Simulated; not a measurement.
Te V, configuration [Kr] 4d9 5s2 4f1 (not the ground configuration). Method: Dirac Kohn-Sham, PBE, spin-unpolarised, spherical densities, finite nucleus; open shells fill j = l - 1/2 first; Fermi nuclear charge, rms radius 4.7423 fm; computed with a radial shooting solver on a logarithmic mesh with Libxc functionals.

Normalised radial functions P(r) = r R(r) (large component), r in bohr:

| r | 4p1/2 | 4d5/2 | 5p3/2 |
|---|---|---|---|
| 0.001972 | 0.0072 | 0.0000 | 0.0012 |
| 0.003014 | 0.0130 | 0.0001 | 0.0026 |
| 0.004605 | 0.0243 | 0.0002 | 0.0057 |
| 0.007037 | 0.0458 | 0.0006 | 0.0123 |
| 0.01084 | 0.0873 | 0.0020 | 0.0259 |
| 0.01656 | 0.1595 | 0.0064 | 0.0512 |
| 0.02531 | 0.2721 | 0.0195 | 0.0929 |
| 0.03867 | 0.4085 | 0.0555 | 0.1471 |
| 0.05957 | 0.4805 | 0.1439 | 0.1833 |
| 0.09102 | 0.3038 | 0.3118 | 0.1295 |
| 0.1391 | -0.2200 | 0.5287 | -0.0634 |
| 0.2125 | -0.7072 | 0.5953 | -0.2610 |
| 0.3274 | -0.3346 | 0.1894 | -0.1294 |
| 0.5003 | 0.8034 | -0.6162 | 0.3043 |
| 0.7644 | 1.2831 | -1.1217 | 0.3424 |
| 1.168 | 0.6902 | -0.8615 | -0.2985 |
| 1.799 | 0.1360 | -0.3212 | -0.8039 |
| 2.749 | 0.0080 | -0.0509 | -0.5551 |
| 4.201 | 0.0001 | -0.0022 | -0.1304 |
| 6.42 | 0.0000 | 0.0000 | -0.0071 |

4p1/2: eigenvalue -171.16 eV, 2 radial nodes at r = 0.119, 0.375 bohr, <r> = 0.795 bohr, 90 % of the charge inside 1.16 bohr. 4d5/2: eigenvalue -90.025 eV, 1 radial node at r = 0.365 bohr, <r> = 0.948 bohr, 90 % of the charge inside 1.44 bohr. 5p3/2 (empty): eigenvalue -43.205 eV, 3 radial nodes at r = 0.124, 0.375, 0.987 bohr, <r> = 2.10 bohr, 90 % of the charge inside 3.02 bohr.

Cost: the run behind this took 0.17 s of wall time on one thread (processor not recorded).
